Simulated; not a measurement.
Consider the ligand exchange at a Zn–S bond: `C[S][Zn][SH]` + NH₃ → `[NH2][Zn][SH]` + CH₃SH.

Gas-phase electronic energies from the program, PBE0-D4/def2-TZVP geometries. CCSD(T)/CBS adds triple-zeta CCSD(T) − MP2 to the extrapolated MP2 energy (def2 sets, frozen cores). This one scheme is used for every species. DFT in def2-TZVPP. Scalar relativity is left out up to krypton. Each species was taken in one conformer, which may not be the lowest.

```tsv
level	ΔE (kJ/mol)
B97M-V	72.5
PBE-QIDH	71.0
CCSD(T)/def2-SVP	70.7
HF/def2-TZVPP	74.7
```

Task: What does CCSD(T)/CBS give? (Best estimate.)

Result: Computed: +70.9 kJ/mol. The listed levels differ from it by 1.6, 0.1, -0.2, 3.8 kJ/mol.

Largest T1 diagnostic among the species: 0.015.

From BLYP to BHLYP (50 % exact exchange), in def2-TZVPP and without D4, ΔE moves by +5.8 kJ/mol. The D4 term adds +3.7 kJ/mol with B3LYP and +2.2 kJ/mol with PBE0; it sums over pairs of atoms, weighted by their polarisabilities, and B3LYP, whose exchange is more repulsive, gets the larger term. In def2-TZVPP, CCSD(T) changes the Hartree–Fock value by −10.3 kJ/mol (the triples alone add +0.3 kJ/mol) and MP2 changes it by −9.9 kJ/mol.

B3LYP here is the variant with VWN-RPA as its local correlation; programs differ in this.

CCSD(T)/CBS has its own doubt, a few kJ/mol, so smaller differences from it don't rank the levels.

Wall-clock times of runs on species here (4 to 8 atoms): CCSD(T)/def2-SVP single point (2 runs), 0.2 to 0.51 s each; PBE0-D4/def2-TZVP vibrational analysis (4 runs), 7.5 to 87 s each. They ran on 2 to 4 threads of various AMD EPYC, Arm Neoverse and Intel Xeon processors (where recorded). Some hosts were shared, so the times are rough. The program was a development build.
